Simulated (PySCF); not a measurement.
C7H15N2, charge +1, triplet, geometry from GFN2-xTB of the parent state (a state made from the parent by changing its charge; the spin is typed, not shown lowest); PBE/STO-3G (PySCF).

Input for PySCF:
```python
from pyscf import gto, scf, dft

mol = gto.Mole()
mol.atom = '''
    C    -3.420056   -1.597763    0.176505
    C    -2.006349   -1.160448    0.154906
    N    -1.689458    0.157373    0.059383
    C    -0.426847    0.667147   -0.055032
    C    -0.357716    2.178691   -0.113803
    N     0.549685   -0.161215   -0.113423
    C     1.916861    0.263436   -0.214234
    C     2.547757    0.278647    1.183683
    C     2.650365   -0.734252   -1.112300
    H    -4.078469   -0.777320    0.461459
    H    -3.749026   -1.965708   -0.802994
    H    -3.558447   -2.415351    0.884502
    H    -1.187829   -1.848651    0.088333
    H    -2.457648    0.814580    0.091242
    H     0.304786    2.558323    0.662344
    H    -1.341135    2.623173    0.021313
    H     0.037196    2.498121   -1.078251
    H     2.017641    1.271740   -0.653033
    H     2.460331   -0.707771    1.631512
    H     3.598758    0.550886    1.121283
    H     2.036499    0.993352    1.825346
    H     3.703659   -0.474858   -1.188813
    H     2.555801   -1.733532   -0.697006
    H     2.212193   -0.732842   -2.107306
'''
mol.basis = 'sto-3g'
mol.charge = 1
mol.spin = 2
mol.verbose = 4
mol.build()

mf = dft.UKS(mol)
mf.xc = 'pbe'
mf.kernel()
```

### Question
Write the output that PySCF gives for this input, abridged.

### Answer

```
PySCF version 2.14.0

[INPUT] verbose = 4
[INPUT] num. atoms = 24
[INPUT] num. electrons = 70
[INPUT] charge = 1
[INPUT] spin (= nelec alpha-beta = 2S) = 2
[INPUT] symmetry False subgroup None
[INPUT] Mole.unit = angstrom
[INPUT] Symbol           X                Y                Z      unit          X                Y                Z       unit  Magmom
[INPUT]  1 C     -3.420056000000  -1.597763000000   0.176505000000 AA   -6.462969170675  -3.019334481963   0.333546109616 Bohr   0.0
[INPUT]  2 C     -2.006349000000  -1.160448000000   0.154906000000 AA   -3.791450120295  -2.192928901799   0.292729915052 Bohr   0.0
[INPUT]  3 N     -1.689458000000   0.157373000000   0.059383000000 AA   -3.192612918955   0.297391869401   0.112217606455 Bohr   0.0
[INPUT]  4 C     -0.426847000000   0.667147000000  -0.055032000000 AA   -0.806623927092   1.260725114825  -0.103995408087 Bohr   0.0
[INPUT]  5 C     -0.357716000000   2.178691000000  -0.113803000000 AA   -0.675985270375   4.117129300055  -0.215056502154 Bohr   0.0
[INPUT]  6 N      0.549685000000  -0.161215000000  -0.113423000000 AA    1.038754104782  -0.304652197172  -0.214338406227 Bohr   0.0
[INPUT]  7 C      1.916861000000   0.263436000000  -0.214234000000 AA    3.622342308860   0.497821891351  -0.404843586570 Bohr   0.0
[INPUT]  8 C      2.547757000000   0.278647000000   1.183683000000 AA    4.814562961944   0.526566515432   2.236836688304 Bohr   0.0
[INPUT]  9 C      2.650365000000  -0.734252000000  -1.112300000000 AA    5.008463980133  -1.387535186414  -2.101942368354 Bohr   0.0
[INPUT] 10 H     -4.078469000000  -0.777320000000   0.461459000000 AA   -7.707189417529  -1.468921911147   0.872031127716 Bohr   0.0
[INPUT] 11 H     -3.749026000000  -1.965708000000  -0.802994000000 AA   -7.084632373874  -3.714649760867  -1.517438739669 Bohr   0.0
[INPUT] 12 H     -3.558447000000  -2.415351000000   0.884502000000 AA   -6.724490258780  -4.564351884694   1.671466536630 Bohr   0.0
[INPUT] 13 H     -1.187829000000  -1.848651000000   0.088333000000 AA   -2.244671492816  -3.493444089903   0.166925177761 Bohr   0.0
[INPUT] 14 H     -2.457648000000   0.814580000000   0.091242000000 AA   -4.644281630585   1.539333106548   0.172422391058 Bohr   0.0
[INPUT] 15 H      0.304786000000   2.558323000000   0.662344000000 AA    0.575962066602   4.834529808176   1.251648760249 Bohr   0.0
[INPUT] 16 H     -1.341135000000   2.623173000000   0.021313000000 AA   -2.534377846069   4.957078547354   0.040275732893 Bohr   0.0
[INPUT] 17 H      0.037196000000   2.498121000000  -1.078251000000 AA    0.070290252929   4.720764516025  -2.037599083538 Bohr   0.0
[INPUT] 18 H      2.017641000000   1.271740000000  -0.653033000000 AA    3.812788907694   2.403240301654  -1.234053520303 Bohr   0.0
[INPUT] 19 H      2.460331000000  -0.707771000000   1.631512000000 AA    4.649351765777  -1.337493348910   3.083110848941 Bohr   0.0
[INPUT] 20 H      3.598758000000   0.550886000000   1.121283000000 AA    6.800667008588   1.041023665857   2.118917778131 Bohr   0.0
[INPUT] 21 H      2.036499000000   0.993352000000   1.825346000000 AA    3.848425362951   1.877163225289   3.449404022570 Bohr   0.0
[INPUT] 22 H      3.703659000000  -0.474858000000  -1.188813000000 AA    6.998901168781  -0.897351568059  -2.246530983323 Bohr   0.0
[INPUT] 23 H      2.555801000000  -1.733532000000  -0.697006000000 AA    4.829763918890  -3.275900708170  -1.317150447179 Bohr   0.0
[INPUT] 24 H      2.212193000000  -0.732842000000  -2.107306000000 AA    4.180438904680  -1.384870672579  -3.982231200653 Bohr   0.0

nuclear repulsion = 461.460183787062
number of shells = 42
number of NR pGTOs = 180
number of NR cGTOs = 60
basis = sto-3g
ecp = {}

******** <class 'pyscf.dft.uks.UKS'> ********
method = UKS
initial guess = minao
damping factor = 0
level_shift factor = 0
DIIS = <class 'pyscf.scf.diis.CDIIS'>
diis_start_cycle = 1
diis_space = 8
diis_damp = 0
SCF conv_tol = 1e-09
SCF conv_tol_grad = None
SCF max_cycles = 50
direct_scf = True
direct_scf_tol = 1e-13
number electrons alpha = 36  beta = 34
XC library pyscf.dft.libxc version 7.1.2
    S. Lehtola, C. Steigemann, M. J. T. Oliveira, and M. A. L. Marques,  SoftwareX 7, 1–5 (2018)
XC functionals = pbe
    J. P. Perdew, K. Burke, and M. Ernzerhof,  Phys. Rev. Lett. 77, 3865 (1996)
    J. P. Perdew, K. Burke, and M. Ernzerhof,  Phys. Rev. Lett. 78, 1396 (1997)
    J. P. Perdew, K. Burke, and M. Ernzerhof,  Phys. Rev. Lett. 77, 3865 (1996)
    J. P. Perdew, K. Burke, and M. Ernzerhof,  Phys. Rev. Lett. 78, 1396 (1997)
radial grids:
    Treutler-Ahlrichs [JCP 102, 346 (1995); DOI:10.1063/1.469408] (M4) radial grids

becke partition: Becke, JCP 88, 2547 (1988); DOI:10.1063/1.454033
pruning grids: <function nwchem_prune>
grids dens level: 3
symmetrized grids: False
atomic radii adjust function: <function treutler_atomic_radii_adjust>
small_rho_cutoff = 0
Set gradient conv threshold to 3.16228e-05
tot grids = 273752
init E= -380.839358833515

cycle= 1 E= -379.655245881493  delta_E= 1.18  |g|= 0.282  |ddm|= 4.38

cycle= 2 E= -379.349729652291  delta_E= 0.306  |g|= 0.778  |ddm|= 1.84

cycle= 3 E= -379.709450602152  delta_E= -0.36  |g|= 0.168  |ddm|= 1.03

cycle= 4 E= -379.708306070849  delta_E= 0.00114  |g|= 0.162  |ddm|= 0.521

cycle= 5 E= -379.728543504375  delta_E= -0.0202  |g|= 0.0468  |ddm|= 0.311

cycle= 6 E= -379.729897269581  delta_E= -0.00135  |g|= 0.0146  |ddm|= 0.124

cycle= 7 E= -379.730038031034  delta_E= -0.000141  |g|= 0.00394  |ddm|= 0.0255

cycle= 8 E= -379.73005151674  delta_E= -1.35e-05  |g|= 0.00206  |ddm|= 0.0174

cycle= 9 E= -379.730055647903  delta_E= -4.13e-06  |g|= 0.00141  |ddm|= 0.015

cycle= 10 E= -379.730057359829  delta_E= -1.71e-06  |g|= 0.000582  |ddm|= 0.00457

cycle= 11 E= -379.73005796839  delta_E= -6.09e-07  |g|= 0.000297  |ddm|= 0.00586

cycle= 12 E= -379.730058110894  delta_E= -1.43e-07  |g|= 0.00014  |ddm|= 0.00302

cycle= 13 E= -379.730058142317  delta_E= -3.14e-08  |g|= 4.88e-05  |ddm|= 0.00143

cycle= 14 E= -379.730058145354  delta_E= -3.04e-09  |g|= 2.82e-05  |ddm|= 0.000505

cycle= 15 E= -379.730058145902  delta_E= -5.47e-10  |g|= 1.76e-05  |ddm|= 0.000238

Extra cycle  E= -379.730058143845  delta_E= 2.06e-09  |g|= 5.19e-05  |ddm|= 0.000161
converged SCF energy = -379.730058143845  <S^2> = 2.0100471  2S+1 = 3.0066906
```
